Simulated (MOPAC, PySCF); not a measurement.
[W(NH2)(CH3)5], neutral singlet in the gas phase. 

Z-matrix (Å, degrees):
```
W
N 1 1.9985
H 2 1.0184 1 123.59
H 2 1.0194 3 109.98 1 156.80
C 1 2.1189 2 120.75 3 -88.15
H 5 1.1008 1 111.83 2 -2.78
H 5 1.1008 6 109.21 1 -129.77
H 5 1.1085 6 108.32 7 -118.20
C 1 2.1624 2 86.54 3 52.61
H 9 1.0978 1 116.09 2 -34.00
H 9 1.1023 10 109.42 3 145.46
H 9 1.1059 10 108.67 11 117.82
C 1 2.1668 2 75.84 3 176.43
H 13 1.0990 1 116.22 2 42.13
H 13 1.1049 14 109.10 4 -172.83
H 13 1.1056 14 109.33 15 -116.16
C 1 2.1739 2 144.61 3 117.14
H 17 1.1017 1 115.42 2 -10.06
H 17 1.1055 18 107.24 12 -156.72
H 17 1.1060 18 107.47 19 -115.24
C 1 2.2195 2 74.76 3 -24.28
H 21 1.1006 1 116.11 2 44.67
H 21 1.1012 22 108.76 3 86.84
H 21 1.1076 22 107.67 23 116.88
```
Charge 0, spin multiplicity 1.

All levels are single points at this geometry (r2SCAN-D4/def2-SVP); Pople sets use spherical d functions. Orbital energies aren't observables, and empty levels follow the basis.

B3LYP/6-31G* (LANL2DZ on W) in PySCF gives HOMO (eV) = -6.39.

Estimate the HOMO (eV) from each of these levels: PBE-D3(BJ)/def2-TZVP in PySCF; TPSSh-D3(BJ)/def2-TZVP in PySCF; B3LYP/6-311+G** (LANL2DZ on W) in PySCF; HF/6-31G* (LANL2DZ on W) in PySCF; PM6 in MOPAC.


```csv
level,HOMO (eV)
PBE-D3(BJ)/def2-TZVP in PySCF,-5.60
TPSSh-D3(BJ)/def2-TZVP in PySCF,-6.14
B3LYP/6-311+G** (LANL2DZ on W) in PySCF,-6.68
HF/6-31G* (LANL2DZ on W) in PySCF,-9.48
PM6 in MOPAC,-7.68
```
